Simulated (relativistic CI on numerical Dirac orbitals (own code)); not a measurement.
Energy levels of Mc⁶⁹⁺

Computed by Dirac-Coulomb-Breit CI, separate exchange-only KLI orbitals for each configuration, QED by a radiative potential, unscaled Slater integrals (own radial code, finite nucleus).

CI space (outside the closed core [Ar] 3d10): 4s2.4p6.4d10, 4s2.4p6.4d9.4f, 4s2.4p5.4d10.4f, 4s.4p6.4d10.4f, 4s2.4p6.4d9.5s, 4s2.4p6.4d9.5p, 4s2.4p6.4d9.5d, 4s2.4p5.4d10.5s, 4s2.4p6.4d9.5f, 4s2.4p6.4d9.5g, 4s2.4p5.4d10.5p, 4s2.4p6.4d9.6s, 4s2.4p5.4d10.5d, 4s2.4p6.4d9.6p, 4s.4p6.4d10.5s, 4s2.4p5.4d10.5f, 4s2.4p6.4d9.6d, 4p6.4d10.4f2, 4p6.4d9.4f3, 4p5.4d10.4f3, 4p6.4d9.4f2.5s, 4p6.4d9.4f2.5p, 4p6.4d9.4f2.5d. Double excitations out of closed p, d and f shells are left out; levels of such configurations are missing from the list, as are those of other unlisted configurations, and high levels can miss mixing partners. These lack a partner that the ground configuration has and come out too high: 4s2.4p5.4d10.5s, 4s2.4p6.4d9.5f, 4s2.4p6.4d9.5g, 4s2.4p5.4d10.5p, 4s2.4p6.4d9.6s.

| No. | Configuration | Term | J | E (10³ cm⁻¹) | % | Next component (%) | Lifetime (s) |
| --- | --- | --- | --- | --- | --- | --- | --- |
| 1 | 4s2.4p6.4d10 | 1S | 0 | 0.0 | 100 |  |  |
| 2 | 4s2.4p6.4d9.4f | 3P° | 0 | 3157.6 | 100 |  |  |
| 3 | 4s2.4p6.4d9.4f | 3P° | 1 | 3217.9 | 65 | 35 3D° | 7.49e-11 |
| 4 | 4s2.4p6.4d9.4f | 3H° | 5 | 3260.4 | 53 | 42 1H° |  |
| 5 | 4s2.4p6.4d9.4f | 3D° | 2 | 3279.1 | 52 | 28 3F° | 2.37e-04 |
| 6 | 4s2.4p6.4d9.4f | 3F° | 3 | 3319.9 | 54 | 19 3G° | 1.21e-03 |
| 7 | 4s2.4p6.4d9.4f | 3G° | 4 | 3327.3 | 51 | 27 1G° | 6.76e-04 |
| 8 | 4s2.4p6.4d9.4f | 3H° | 6 | 3669.0 | 100 |  | 1.24e-06 |
| 9 | 4s2.4p6.4d9.4f | 1D° | 2 | 3688.1 | 51 | 33 3P° | 5.46e-07 |
| 10 | 4s2.4p6.4d9.4f | 3F° | 4 | 3749.1 | 66 | 31 1G° | 1.06e-06 |
| 11 | 4s2.4p6.4d9.4f | 3G° | 5 | 3774.8 | 82 | 17 1H° | 9.29e-07 |
| 12 | 4s2.4p6.4d9.4f | 3D° | 3 | 3785.0 | 48 | 43 1F° | 7.47e-07 |
| 13 | 4s2.4p6.4d9.4f | 3D° | 1 | 3959.9 | 46 | 28 3P° | 3.97e-13 |
| 14 | 4s2.4p6.4d9.4f | 3H° | 4 | 4622.7 | 83 | 15 1G° | 2.50e-08 |
| 15 | 4s2.4p6.4d9.4f | 3F° | 2 | 4659.6 | 52 | 37 1D° | 2.46e-08 |
| 16 | 4s2.4p6.4d9.4f | 3G° | 3 | 4736.9 | 69 | 27 1F° | 2.36e-08 |
| 17 | 4s2.4p6.4d9.4f | 3P° | 2 | 5036.2 | 48 | 39 3D° | 2.53e-08 |
| 18 | 4s2.4p6.4d9.4f | 1P° | 1 | 5064.1 | 74 | 19 3D° | 6.59e-14 |
| 19 | 4s2.4p6.4d9.4f | 3H° | 5 | 5084.0 | 46 | 41 1H° | 2.30e-08 |
| 20 | 4s2.4p6.4d9.4f | 3F° | 3 | 5130.6 | 42 | 36 3D° | 2.33e-08 |
| 21 | 4s2.4p6.4d9.4f | 3G° | 4 | 5146.9 | 47 | 27 1G° | 2.35e-08 |
| 22 | 4s2.4p5.4d10.4f | 3D | 1 | 7641.9 | 100 |  | 1.74e-13 |
| 23 | 4s2.4p5.4d10.4f | 3G | 4 | 7712.0 | 54 | 42 1G | 1.68e-13 |
| 24 | 4s2.4p5.4d10.4f | 3D | 2 | 7727.7 | 52 | 45 3F | 1.70e-13 |
| 25 | 4s2.4p5.4d10.4f | 3F | 3 | 7762.2 | 51 | 23 3G | 1.68e-13 |
| 26 | 4s2.4p5.4d10.4f | 3G | 5 | 8117.9 | 100 |  | 1.69e-13 |
| 27 | 4s2.4p5.4d10.4f | 1F | 3 | 8168.4 | 44 | 41 3D | 1.71e-13 |
| 28 | 4s2.4p5.4d10.4f | 3F | 4 | 8218.1 | 71 | 25 1G | 1.66e-13 |
| 29 | 4s2.4p5.4d10.4f | 1D | 2 | 8227.1 | 62 | 27 3D | 1.77e-13 |
| 30 | 4s2.4p6.4d9.5s | 3D | 3 | 10446.8 | 100 |  | 1.99e-08 |
| 31 | 4s2.4p6.4d9.5s | 1D | 2 | 10467.3 | 59 | 41 3D | 8.55e-11 |
| 32 | 4s2.4p6.4d9.5p | 3P° | 2 | 11400.6 | 49 | 35 3D° | 1.31e-11 |
| 33 | 4s2.4p6.4d9.5p | 3F° | 3 | 11412.8 | 45 | 33 1F° | 1.27e-11 |
| 34 | 4s2.4p6.4d9.5s | 3D | 1 | 11834.1 | 100 |  | 3.75e-09 |
| 35 | 4s2.4p6.4d9.5s | 3D | 2 | 11847.1 | 59 | 41 1D | 9.21e-11 |
| 36 | 4s2.4p6.4d9.5p | 3F° | 2 | 12789.0 | 75 | 19 1D° | 1.28e-11 |
| 37 | 4s2.4p6.4d9.5p | 3D° | 1 | 12824.9 | 50 | 33 1P° | 3.81e-14 |
| 38 | 4s2.4p5.4d10.5s | 3P° | 2 | 14804.8 | 59 | 20 4s2.4p6.4d9.5p 1D° | 4.45e-13 |
| 39 | 4s2.4p5.4d10.5s | 1P° | 1 | 14809.0 | 34 | 28 4s2.4p6.4d9.5p 1P° | 1.36e-14 |
| 40 | 4s2.4p6.4d9.5p | 3F° | 4 | 14894.2 | 100 |  | 1.31e-13 |
| 41 | 4s2.4p6.4d9.5p | 3D° | 3 | 14941.2 | 71 | 27 1F° | 1.27e-13 |
| 42 | 4s2.4p5.4d10.5s | 3P° | 2 | 14990.3 | 41 | 28 4s2.4p6.4d9.5p 1D° | 8.25e-14 |
| 43 | 4s2.4p5.4d10.5s | 1P° | 1 | 15025.4 | 32 | 32 4s2.4p6.4d9.5p 1P° | 6.10e-14 |
| 44 | 4s2.4p5.4d10.5p | 3P | 1 | 15790.5 | 46 | 28 3S | 3.80e-13 |
| 45 | 4s2.4p5.4d10.5p | 3D | 2 | 15831.6 | 48 | 32 1D | 2.08e-13 |
| 46 | 4s2.4p5.4d10.4f | 3G | 3 | 15944.1 | 73 | 19 1F | 1.21e-14 |
| 47 | 4s2.4p5.4d10.4f | 3F | 2 | 16046.9 | 44 | 34 1D | 1.22e-14 |
| 48 | 4s2.4p6.4d9.5p | 3P° | 0 | 16253.9 | 100 |  | 1.34e-13 |
| 49 | 4s2.4p6.4d9.5p | 3P° | 1 | 16294.8 | 51 | 41 3D° | 9.06e-14 |
| 50 | 4s2.4p6.4d9.5p | 3F° | 3 | 16295.7 | 53 | 40 1F° | 1.30e-13 |
| 51 | 4s2.4p6.4d9.5d | 3G | 4 | 16306.3 | 51 | 40 1G | 5.79e-14 |
| 52 | 4s2.4p6.4d9.5d | 3P | 1 | 16321.3 | 45 | 32 3S | 4.61e-14 |
| 53 | 4s2.4p6.4d9.5p | 3D° | 2 | 16323.0 | 53 | 20 1D° | 1.25e-13 |
| 54 | 4s2.4p6.4d9.5d | 3F | 3 | 16340.0 | 49 | 23 1F | 5.50e-14 |
| 55 | 4s2.4p6.4d9.5d | 3D | 2 | 16340.2 | 48 | 26 3P | 5.14e-14 |
| 56 | 4s2.4p5.4d10.4f | 3D | 3 | 16387.7 | 53 | 30 3F | 1.25e-14 |
| 57 | 4s2.4p5.4d10.4f | 3G | 4 | 16416.3 | 41 | 33 1G | 1.20e-14 |
| 58 | 4s2.4p6.4d9.5d | 1P | 1 | 16890.1 | 56 | 27 3S | 1.62e-13 |
| 59 | 4s2.4p6.4d9.5d | 3G | 5 | 16906.7 | 100 |  | 1.53e-13 |
| 60 | 4s2.4p6.4d9.5d | 3D | 3 | 16939.4 | 61 | 36 1F | 1.50e-13 |
| 61 | 4s2.4p6.4d9.5d | 1D | 2 | 16943.8 | 48 | 44 3P | 1.47e-13 |
| 62 | 4s2.4p6.4d9.5d | 3F | 4 | 16955.5 | 80 | 20 1G | 1.49e-13 |
| 63 | 4s2.4p6.4d9.5d | 3P | 0 | 17115.8 | 67 | 33 1S | 1.41e-13 |
| 64 | 4s2.4p6.4d9.5d | 3D | 1 | 17691.4 | 54 | 37 1P | 5.91e-14 |
| 65 | 4s2.4p6.4d9.5d | 3G | 3 | 17692.1 | 82 | 16 1F | 6.00e-14 |
| 66 | 4s2.4p6.4d9.5d | 3F | 2 | 17738.4 | 66 | 29 1D | 5.71e-14 |
| 67 | 4s2.4p6.4d9.5d | 1S | 0 | 17922.9 | 66 | 33 3P | 6.06e-14 |
| 68 | 4s.4p6.4d10.4f | 3F° | 2 | 17968.3 | 100 |  | 1.53e-14 |
| 69 | 4s.4p6.4d10.4f | 3F° | 3 | 18001.8 | 67 | 33 1F° | 1.52e-14 |
| 70 | 4s2.4p6.4d9.5d | 3P | 1 | 18281.7 | 51 | 29 3S | 1.50e-13 |

Energies count from the lowest computed level; ° marks odd parity; lifetimes are radiative, by E1, M1, E2, M2, E3 decay to levels of this space only; some are left blank where a channel outside the calculation adds to the decay or the decay crosses a small, uncertain gap.

The mean weight of the leading LS term, summed over parents, in these 70 levels is 63 %, and that of the leading jj configuration (from the same eigenvectors) 96 %, so jj coupling describes them better and the LS labels are nominal.

At this charge energies of transitions that change n are usually good to better than 1 %, and those within a shell (Δn = 0) to a few per cent.

LS names give the leading component of a level, which can be under half, so a name can repeat, a term be missing and a line seem to break the LS rules.

Timing: the calculation behind this took 4.5 s of wall time on one thread of Intel Xeon Platinum 8488C (Sapphire Rapids). The host was shared with other jobs.
